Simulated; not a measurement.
Task: Coulomb parameter of the 5f shell of the californium ion Cf+ in the model configuration [Rn] 5f8 6d2 7s1, as a second difference U = [E(n + 0.5) + E(n - 0.5) - 2 E(n)] / (0.5)^2 with all orbitals relaxed. "Bare": the charge of the atom changes with n. "Screened": the 6d shell takes up the change at fixed total charge, which measures U(5f,5f) + U(6d,6d) - 2 U(5f,6d). Calculated with a radial shooting solver on a logarithmic mesh with Libxc functionals: scalar-relativistic Kohn-Sham, PBE, spin-unpolarised, spherical densities, point nucleus. Estimate both.

Result: U(bare) = 13.008 eV, U(screened by 6d) = 3.197 eV, against the Slater integral F0(5f,5f) = 22.494 eV with frozen orbitals.

Run times: 5 timed runs behind this needed 0.29 to 0.32 s of wall time each (median 0.32 s), on one thread (processor not recorded).
